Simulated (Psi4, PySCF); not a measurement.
Here is a job for Psi4.
```
memory 2 GB

molecule {
1 1
F     1.15534573   -0.27859123    1.65921878
C     0.64791534   -0.21945991    0.54912857
C    -0.30479253    0.09007091   -0.33774232
F    -0.22913886    1.14836299   -1.06021752
F    -1.15495540   -0.78351243   -0.73992543
}

set {
  basis def2-svp
  scf_type pk
  puream true
  d_convergence 1e-8
  dft_radial_points 99
  dft_spherical_points 590
}

energy('pbe')
print_variables()
```

Task: Convert this to an input for PySCF.

Result: Several could match; the one computed here: 
```python
from pyscf import gto, scf, dft

mol = gto.Mole()
mol.atom = '''
    F     1.155346   -0.278591    1.659219
    C     0.647915   -0.219460    0.549129
    C    -0.304793    0.090071   -0.337742
    F    -0.229139    1.148363   -1.060218
    F    -1.154955   -0.783512   -0.739925
'''
mol.basis = 'def2-svp'
mol.charge = 1
mol.spin = 0
mol.verbose = 4
mol.build()

mf = dft.RKS(mol)
mf.xc = 'pbe'
mf.grids.atom_grid = (99, 590)
mf.grids.prune = None
mf.kernel()
```

Both were run: Psi4 gave -374.580346 Eh and PySCF -374.580347 Eh, 0.000 mEh apart.
